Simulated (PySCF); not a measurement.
Work out the structure from these simulated measurements.

Formula: C4H10O4S.

| Quantity | Value |
| --- | --- |
| 13C NMR | chemical shifts (computed TMS as zero) by class: 99.1 (1 C), 84.0 (1 C), 59.5 (1 C), 42.5 (1 C) ppm [GIAO PBE0/pcSseg-1] |
| NMR, other nuclei | isotropic shieldings of nuclei other than C and H, by class: 129 (2 O), 268 (1 O), 286 (1 O), 194 (1 S) ppm [GIAO PBE0/pcSseg-1] |
| Rotational structure | rotational constants A, B, C: 2.565, 0.879, 0.805 GHz [GFN2-xTB] |
| Dipole | 4.20 D [PBE0/pcSseg-1] |
| 1H NMR | chemical shifts (computed TMS as zero) by class: 4.89 (2 H), 4.46 (2 H), 3.86 (3 H), 2.68 (3 H) ppm [GIAO PBE0/pcSseg-1] |

Gas-phase values; electronic properties from PySCF, density fitting. Levels stand in brackets. Geometry: GFN2-xTB, one conformer, isolated molecule. Each NMR value is the plain mean over a class of atoms that symmetry, rotation or inversion makes alike.

Question: Give a SMILES that accounts for the data.

Answer: Numbering: `[CH3:1][O:2][CH2:3][O:4][CH2:5][S:6]([CH3:7])(=[O:8])=[O:9]`. 4 carbons fall into 4 classes; from least to most shielded: sp3 carbon bearing two oxygens [C3] (99.1 ppm), sp3 carbon bound to oxygen [C5] (84.0 ppm), methoxy carbon [C1] (59.5 ppm), S-methyl carbon [C7] (42.5 ppm). Hydrogen classes from least to most shielded: 2 H on an sp3 carbon bearing two oxygens, C3 (4.89 ppm), 2 H on an sp3 carbon bound to oxygen, C5 (4.46 ppm, a mean of values up to 0.5 ppm apart in this geometry), 3 H on a methoxy carbon, C1 (3.86 ppm, a mean of values up to 2.2 ppm apart in this geometry), 3 H on an S-methyl carbon, C7 (2.68 ppm, a mean of values up to 1.1 ppm apart in this geometry). The other shieldings belong to: 129 ppm, sulfonyl oxygen [O8/O9]; 268 ppm, ether oxygen [O4]; 286 ppm, ether oxygen [O2]; 194 ppm, sulfonyl sulfur [S6]. The optimised geometry has point group C1 and is an asymmetric top. Structure: `O=S(C)(=O)COCOC`. Computed isomers that give other values at the same levels: `CC(C)OCS(=O)(=O)O` (13C chemical shifts (computed TMS as zero) by class: 89.4 (1 C), 73.6 (1 C), 22.0 (2 C) ppm); `COCS(=O)(=O)COC` (13C chemical shifts (computed TMS as zero) by class: 87.7 (2 C), 60.3 (2 C) ppm). The assignments are read from this structure; whether some other isomer fits the data as well wasn't checked.

Shape of the structure used: `[CH3:1][O:2][CH2:3][O:4][CH2:5][S:6]([CH3:7])(=[O:8])=[O:9]`: C1–O2–C3–O4 -68°, O2–C3–O4–C5 -54°, C3–O4–C5–S6 135°, O4–C5–S6–C7 54°.

Run times: 3 timed runs behind this (PBE0/pcSseg-1 NMR shielding; inputs of 19 atoms) needed 29 to 94 s of wall time each, on one thread of AMD EPYC (where recorded). Some hosts were shared, so the times are rough.
